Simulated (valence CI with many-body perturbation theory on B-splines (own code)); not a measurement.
## Fm94+: fill in the table

Level of theory: configuration interaction combined with many-body perturbation theory (CI+MBPT): four valence electrons over a frozen Dirac-Fock core [He], radial functions for each j: 11 s, 11 p, 9 d, 7 f, 5 g, 2 h, 1 i, with the one-electron correlation potential Σ1, the two-electron term Σ2, the three-electron term Σ3, Breit, model QED; selected CI, second order for the rest (own B-spline code, finite nucleus).

No measured spectrum was set against this ion. As an estimate, large intervals hold to a few tenths of a per cent, small ones and those within an open d or f shell to about a per cent. Among the levels kept, up to 320 cm⁻¹ of a level comes from second order outside the variational space, and about a tenth of that is noise between levels of different J, which matters for small intervals.

```
                     Level  E (eV)
        (2s^2 2p1/2^2) J=0       0
    (2s^2 2p1/2 2p3/2) J=1       ?
    (2s^2 2p1/2 2p3/2) J=2    6093
    (2s 2p1/2^2 2p3/2) J=2       ?
    (2s 2p1/2^2 2p3/2) J=1    6724
        (2s^2 2p3/2^2) J=2   12244
        (2s^2 2p3/2^2) J=0   12344
(2s 2p1/2 2p3/2^2) J=2 [a]   12636
    (2s 2p1/2 2p3/2^2) J=3   12680
    (2s 2p1/2 2p3/2^2) J=0   12799
(2s 2p1/2 2p3/2^2) J=1 [a]   12832
(2s 2p1/2 2p3/2^2) J=2 [b]       ?
(2s 2p1/2 2p3/2^2) J=1 [b]       ?
     (2p1/2^2 2p3/2^2) J=2   13371
     (2p1/2^2 2p3/2^2) J=0       ?
          (2s 2p3/2^3) J=2   18897
          (2s 2p3/2^3) J=1       ?
       (2p1/2 2p3/2^3) J=1   19498
       (2p1/2 2p3/2^3) J=2   19512
       (2s^2 2p1/2 3s) J=0   22065
```

Levels are named by their leading jj configuration (3d3/2^4 stands for four electrons in 3d with j = 3/2), which in mixed levels can hold well under half, so a name can repeat and another be missing. Letters in brackets count levels of one name in rising energy.

Problem. The levels stand in rising order. What does the calculation give for the missing energies?

Solution. (2s^2 2p1/2 2p3/2) J=1 6079; (2s 2p1/2^2 2p3/2) J=2 6587; (2s 2p1/2 2p3/2^2) J=2 [b] 12834; (2s 2p1/2 2p3/2^2) J=1 [b] 12842; (2p1/2^2 2p3/2^2) J=0 13473; (2s 2p3/2^3) J=1 19033.

The run behind this took 3.1 min on one thread of Arm Neoverse V1. The host was shared with other jobs.
